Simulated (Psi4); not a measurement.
MP2, SCS-MP2 and SOS-MP2 from spin components

System: diethyl sulfide (C4H10S), singlet, at a GFN2-xTB geometry. Level: MP2/STO-3G (Psi4 1.11). Sums are taken with unrounded values, so a last digit can differ.

Psi4 was given this input:
```
memory 2 GB

molecule {
0 1
  C     2.56067389   -0.00775777   -0.23838779
  C     1.10635410    0.24956373   -0.58126604
  S     0.03804887   -0.22478062    0.82901552
  C    -1.55389328    0.47558897    0.27674279
  C    -2.19296169   -0.31591990   -0.84877641
  H     2.85020935    0.56766127    0.63758031
  H     3.19655208    0.27799774   -1.07400280
  H     2.71677553   -1.06199573   -0.02277990
  H     0.93035272    1.30838251   -0.77718921
  H     0.80309992   -0.33853633   -1.44801159
  H    -1.37511004    1.51243661   -0.01120054
  H    -2.18265605    0.45799818    1.16637994
  H    -2.31489538   -1.35557764   -0.55418283
  H    -1.58215306   -0.27895306   -1.74808380
  H    -3.17199533    0.09822634   -1.08263340
}

set basis sto-3g

energy('mp2')
print_variables()
```

It gave an SCF energy of -548.638174 Eh, a same-spin correlation energy of -0.024119 Eh and an opposite-spin one of -0.211512 Eh.

Problem. Work out the MP2, SCS-MP2 (6/5 and 1/3) and SOS-MP2 (1.3 and 0) correlation and total energies.

Solution. MP2: -0.211512 + (-0.024119) = -0.235631 Eh, total -548.873806 Eh, as the program printed. SCS-MP2: 1.2 × (-0.211512) + (-0.024119)/3 = -0.261854 Eh, total -548.900028 Eh. SOS-MP2: 1.3 × (-0.211512) = -0.274965 Eh, total -548.913140 Eh. Opposite spins carry 90 % of the MP2 correlation; same-spin pairs are already kept apart by exchange.
